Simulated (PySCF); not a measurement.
**A survey of 29Si NMR shifts**

Calculated, not measured (PySCF 2.14): structure optimised with GFN2-xTB, PBE0/pcSseg-1 with gauge-including orbitals. In vacuum, fast rotation and ring inversion assumed for equivalent nuclei, no relativistic terms, one conformer.

Shieldings were converted by a linear fit to measured shifts: 29Si: δ = 279.94 − 0.822σ (rms 8.9 ppm, 72 shifts, 25.8 ppm with the 6 outliers that the fit left out vs TMS, solution or neat liquid). Occasional misses reach two or three times the rms, and more in compound classes unlike the fitted ones.

(1) Give the 29Si shifts of `FC(F)(F)[SiH2][Si@H]([SiH3])[SiH2]P`, `C#C[C@@H]1C[SiH2][C@@H]1F`, `C[SiH2]O[C@@H]1[C@@H](C)[Si@H]1SC`, `C#C[Si@@H]1CC[C@H]1F`, `C#C[C@@H]1C[SiH2][C@H]1F`, `C[Si](C)(C)c1nnc[nH]1`, `Cc1cnnn1[SiH](C)C`.

(2) Order these by 29Si shift, lowest first.
A. C[Si]1(F)C=CC=C1
B. FCC1=C[SiH2]C=C1
C. Cc1nncn1[SiH](C)C
D. C[P@](=O)(O)C[SiH3]
E. CC#C[C@]1(F)C[SiH2]1
F. C#C[C@@H]1C[SiH2][C@@H]1F

Results:

(1) 
| compound | environment | δ (ppm) |
| --- | --- | --- |
| [F:1][C:2]([F:3])([F:4])[SiH2:5][Si@H:6]([SiH3:7])[SiH2:8][PH2:9] | Si5: silicon bonded to C, Si, 2 H | -59.2 |
| [F:1][C:2]([F:3])([F:4])[SiH2:5][Si@H:6]([SiH3:7])[SiH2:8][PH2:9] | Si8: silicon bonded to P, Si, 2 H | -75.1 |
| [F:1][C:2]([F:3])([F:4])[SiH2:5][Si@H:6]([SiH3:7])[SiH2:8][PH2:9] | Si7: silicon bonded to Si, 3 H | -99.1 |
| [F:1][C:2]([F:3])([F:4])[SiH2:5][Si@H:6]([SiH3:7])[SiH2:8][PH2:9] | Si6: silicon bonded to 3 Si, H | -123.1 |
| C#C[C@@H]1C[SiH2][C@@H]1F | silicon bonded to 2 C, 2 H, in a 4-membered ring | -28.1 |
| [CH3:1][SiH2:2][O:3][C@@H:4]1[C@@H:5]([CH3:6])[Si@H:7]1[S:8][CH3:9] | Si2: silicon bonded to C, O, 2 H | -20.5 |
| [CH3:1][SiH2:2][O:3][C@@H:4]1[C@@H:5]([CH3:6])[Si@H:7]1[S:8][CH3:9] | Si7: silicon bonded to 2 C, S, H, in a 3-membered ring | -69.3 |
| C#C[Si@@H]1CC[C@H]1F | silicon bonded to 3 C, H, in a 4-membered ring | -31.8 |
| C#C[C@@H]1C[SiH2][C@H]1F | silicon bonded to 2 C, 2 H, in a 4-membered ring | -36.2 |
| C[Si](C)(C)c1nnc[nH]1 | silicon bonded to 4 C | -17.3 |
| Cc1cnnn1[SiH](C)C | silicon bonded to 2 C, N, H | -15.3 |

(2) E (-113.2 ppm, silicon bonded to 2 C, 2 H, in a 3-membered ring), D (-73.3 ppm, silicon bonded to C, 3 H), B (-41.8 ppm, silicon bonded to 2 C, 2 H, in a 5-membered ring), F (-28.1 ppm, silicon bonded to 2 C, 2 H, in a 4-membered ring), C (-16.4 ppm, silicon bonded to 2 C, N, H), A (12.3 ppm, silicon bonded to 3 C, F, in a 5-membered ring).

Run times: 13 timed runs behind this (PBE0/pcSseg-1 NMR shielding; inputs of 14 to 23 atoms) needed 20 s to 2.6 min of wall time each (median 37 s), on one thread of various AMD EPYC, Arm Neoverse and Intel Xeon processors (where recorded). Some hosts were shared, so the times are rough.
